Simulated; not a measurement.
Reaction (hydrogenolysis of the Si–N bond): `N[SiH]1NC[SiH2]1` + H₂ → `C1N[SiH2][SiH2]1` + NH₃

Calculated with an electronic-structure code (gas phase, PBE0-D4/def2-TZVP geometries, no zero-point term in ΔE). CCSD(T)/CBS adds triple-zeta CCSD(T) − MP2 to the extrapolated MP2 energy (def2 sets, frozen cores). This one scheme is used for every species. DFT in def2-TZVPP. Each species was taken in one conformer, which may not be the lowest.

`N[SiH]1NC[SiH2]1`:

Cartesian coordinates in Å:
```
N 2.081 -0.225 -1.127
Si 0.927 -0.448 0.113
N -0.636 -0.912 -0.447
C -1.681 -0.069 0.146
Si -0.503 1.170 1.014
H 1.954 0.427 -1.883
H 3.044 -0.484 -0.997
H 1.639 -1.378 1.041
H -0.919 -1.710 -0.996
H -2.319 -0.606 0.858
H -2.330 0.389 -0.609
H -0.724 1.317 2.480
H -0.534 2.532 0.408
```

H₂:

```xyz
2

H    -0.296    0.168   -0.153
H     0.296   -0.168    0.153
```

`C1N[SiH2][SiH2]1`:

```xyz
11

C    -0.927   -0.041    0.797
N     0.508    0.072    1.077
Si    1.415    0.089   -0.393
Si   -0.789   -0.093   -1.117
H    -1.376   -0.949    1.217
H    -1.504    0.818    1.159
H     0.804    0.125    2.038
H     2.201    1.332   -0.652
H     2.373   -1.042   -0.574
H    -1.265   -1.359   -1.737
H    -1.440    1.048   -1.814
```

NH₃:

```xyz
4

N     0.020    0.037   -0.279
H     0.835   -0.432    0.097
H    -0.068    0.918    0.212
H    -0.786   -0.523   -0.030
```

```csv
species,PBE0-D4 energy (Eh)
`N[SiH]1NC[SiH2]1`,-731.11238
H₂,-1.16855
`C1N[SiH2][SiH2]1`,-675.74774
NH₃,-56.51608
```

Q: Work out ΔE.

A: ΔE = (-675.74774) + (-56.51608) − (-731.11238) − (-1.16855) = 0.01711 Eh = +10.7 kcal/mol. CCSD(T)/CBS gives +11.6 kcal/mol.

Largest T1 diagnostic among the species: 0.012.

The D4 term adds +1.9 kcal/mol with B3LYP and +1.1 kcal/mol with PBE0; it sums over pairs of atoms, weighted by their polarisabilities, and B3LYP, whose exchange is more repulsive, gets the larger term. In def2-TZVPP, CCSD(T) changes the Hartree–Fock value by +3.5 kcal/mol (the triples alone add +0.9 kcal/mol) and MP2 changes it by +5.1 kcal/mol.

B3LYP here is the variant with VWN-RPA as its local correlation; programs differ in this.

Wall times of runs on species here (2 to 13 atoms): PBE0-D4/def2-TZVPP single point (4 runs), 0.05 to 4 s each on 2 to 4 threads; PBE0-D4/def2-TZVP vibrational analysis (3 runs), 0.15 s to 3 min each on 2 threads; PBE0-D4/def2-TZVP relaxation (4 runs), 0.15 to 39 s each on 2 to 4 threads; CCSD(T)/def2-TZVPP single point (4 runs), 0.1 s to 7.1 min each on 2 to 4 threads. They ran on AMD EPYC 7R13 or Arm Neoverse V2 (where recorded). Some hosts were shared, so the times are rough. The program was a development build.
